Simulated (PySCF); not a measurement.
Worked example: oscillator strength and radiative lifetime

C₃H₆BNO₂, SMILES OB1CN=COC1.

Geometry optimised at ωB97X-D3(BJ)/def2-SVP. The structure was generated by enumeration, and PubChem lists no compound with its InChIKey, so it may never have been made. Other conformers were not sampled.

TDA-CAM-B3LYP/def2-SVPD (PySCF 2.14.0) puts the first singlet state with f over 0.02 at 6.93 eV (vertical), with the transition dipole (-0.195, -0.333, 0.000) in atomic units.

Find the oscillator strength, the wavelength and the radiative lifetime that this transition would have in vacuum if emission retraced absorption.


|μ|² = 0.1489 au, so |μ| = 0.98 D. ΔE = 6.93/27.211 = 0.2547 hartree. f = (2/3) ΔE |μ|² = 0.025 (the program prints 0.025).
λ = 1239.84/6.93 = 179 nm; ν = 55894 cm⁻¹.
Einstein's coefficient A = 0.6670 ν² f s⁻¹ (ν in cm⁻¹) = 5.3e7 s⁻¹, so τ = 1/A = 19 ns. This state is S6; the lower singlets have f = 0.001, 0.006, 0.013, 0.008, 0.004. The figure is the radiative limit of this one transition; relaxation, internal conversion, crossing to triplets and a medium change what is measured.
